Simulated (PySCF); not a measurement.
**A survey of ³³S NMR shifts**

- GIAO PBE0/pcSseg-1 shieldings
- coordinates at the GFN2-xTB level
- code: PySCF
- one computed conformer, no solvent, relativity neglected, one averaged value for each set of equivalent atoms

Shieldings were converted by a linear fit to measured shifts: ³³S (scatter 33.3 ppm rms vs sulfate, solution or neat liquid). A few per cent of atoms miss by over 2 rms, more outside the fitted compound classes.

Task: Give the ³³S shifts of `CC[Si@@H](S[SiH3])C(C)C`, `O=S1(=O)CCC=C1C(F)(F)F`.

Result: 
| compound | environment | δ (ppm) |
| --- | --- | --- |
| CC[Si@@H](S[SiH3])C(C)C | sulfur bonded to 2 Si | -626 |
| O=S1(=O)CCC=C1C(F)(F)F | sulfone sulfur | -3 |

Task: Match the shifts -27, -76, -395, -570, -625 ppm to `Cc1cc(C(F)(F)F)sc1C(=O)F`, `C[Si@H]([SiH2]OC[SiH3])S[SiH3]`, `CS(C)=O`, `C[SiH2][SiH2]C[C@H](C)CS`, `C[SiH2]S[Si@H](C)[SiH2]O[SiH3]`.

Result: -27: CS(C)=O (sulfoxide sulfur); -76: Cc1cc(C(F)(F)F)sc1C(=O)F (aromatic ring sulfur); -395: C[SiH2][SiH2]C[C@H](C)CS (thiol sulfur); -570: C[SiH2]S[Si@H](C)[SiH2]O[SiH3] (sulfur bonded to 2 Si); -625: C[Si@H]([SiH2]OC[SiH3])S[SiH3] (sulfur bonded to 2 Si).

Timing: 7 timed runs behind this (PBE0/pcSseg-1 NMR shielding; inputs of 10 to 24 atoms) needed 4 s to 2.7 min of wall time each (median 58 s), on one thread of Arm Neoverse N1 or Arm Neoverse V2 (where recorded). Some hosts were shared with other jobs, which can slow a run.
